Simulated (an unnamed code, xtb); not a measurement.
Species: TaO3, net charge 0, doublet state. SMILES: [O]1[O][Ta]1=[O]

Atoms: Ta1, O2, O3, O4. Bonds: Ta1-O2, Ta1-O3, Ta1-O4, O3-O4.

Optimised bond lengths (Å) and angles (degrees) at several levels: GFN-FF with xtb; GFN1-xTB with xtb; GFN2-xTB with xtb; B3LYP-D3(BJ)/def2-TZVP with the unnamed code.

```json
[
 {"coordinate": "Ta1-O2", "GFN-FF": "1.764", "GFN1-xTB": "1.710", "GFN2-xTB": "1.711", "B3LYP-D3(BJ)/def2-TZVP": "___"},
 {"coordinate": "Ta1-O3", "GFN-FF": "1.891", "GFN1-xTB": "1.822", "GFN2-xTB": "1.863", "B3LYP-D3(BJ)/def2-TZVP": "___"},
 {"coordinate": "O3-O4", "GFN-FF": "1.583", "GFN1-xTB": "1.378", "GFN2-xTB": "1.325", "B3LYP-D3(BJ)/def2-TZVP": "___"},
 {"coordinate": "O2-Ta1-O3", "GFN-FF": "129.4", "GFN1-xTB": "157.8", "GFN2-xTB": "175.5", "B3LYP-D3(BJ)/def2-TZVP": "___"},
 {"coordinate": "O3-Ta1-O4", "GFN-FF": "49.5", "GFN1-xTB": "44.5", "GFN2-xTB": "41.2", "B3LYP-D3(BJ)/def2-TZVP": "___"}
]
```

Task: Some entries are withheld; supply them.

Result: 
- Ta1-O2, B3LYP-D3(BJ)/def2-TZVP: 1.722
- Ta1-O3, B3LYP-D3(BJ)/def2-TZVP: 1.923
- O3-O4, B3LYP-D3(BJ)/def2-TZVP: 1.476
- O2-Ta1-O3, B3LYP-D3(BJ)/def2-TZVP: 111.0
- O3-Ta1-O4, B3LYP-D3(BJ)/def2-TZVP: 45.1
